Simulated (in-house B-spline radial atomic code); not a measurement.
**Th⁷⁺: [Xe] 4f14 5d10 6s2 6p3**

Method: Dirac-Kohn-Sham PBE0, spherical fractional occupations, exact exchange averaged over the configuration, Fermi nucleus of rms radius 5.7848 fm. Calculated with an all-electron radial atomic-structure program (B-spline basis).

Effective charges: Z_r = [3n² - l(l+1)]/(2<r>) from the radius, Z_e = n√(-2ε) from the energy, and Slater's rules. Values are occupation-weighted means over j. An effective charge above Z reflects the relativistic contraction of the inner shells.

```csv
shell,electrons,ε (eV),<r> (bohr),Z_r,Z_e,Slater
1s,2,-109940,0.01411,106.33,89.89,89.70
2s,2,-20477,0.05847,102.62,77.59,85.85
2p,6,-17451,0.05411,92.41,71.63,85.85
3s,2,-5211.3,0.1521,88.77,58.71,78.75
3p,6,-4348.3,0.155,80.66,53.63,78.75
3d,10,-3445.9,0.1422,73.82,47.74,68.85
4s,2,-1380.4,0.3315,72.39,40.29,62.25
4p,6,-1092.7,0.354,64.97,35.85,62.25
4d,10,-757.4,0.3704,56.69,29.84,50.85
4f,14,-415.67,0.3703,48.61,22.11,39.45
5s,2,-368.04,0.6984,53.70,26.00,32.35
5p,6,-278.13,0.7797,46.81,22.61,32.35
5d,10,-171.03,0.9203,37.49,17.73,18.85
6s,2,-120.08,1.465,36.85,17.82,13.30
6p,3,-94.816,1.686,31.44,15.84,13.30
```

The least bound orbital is 6p3/2 at -91.44 eV, and it is also the most diffuse (<r> = 1.735 bohr).

Spin-orbit splittings of the orbital energies (j = l + 1/2 above j = l - 1/2 when positive): 2p 3434 eV, 3p 788.6 eV, 3d 161.5 eV, 4p 204 eV, 4d 37.82 eV, 4f 9.615 eV, 5p 46.93 eV, 5d 7.03 eV, 6p 10.12 eV.

For the 1s electron the small component carries 12.1 % of the norm, the zero-frequency Breit interaction raises the level by 473.3 eV, self-energy by 320.6 eV, and vacuum polarisation lowers it by 77.4 eV.

The run behind this took 2.1 s (wall time) on one thread (processor not recorded).
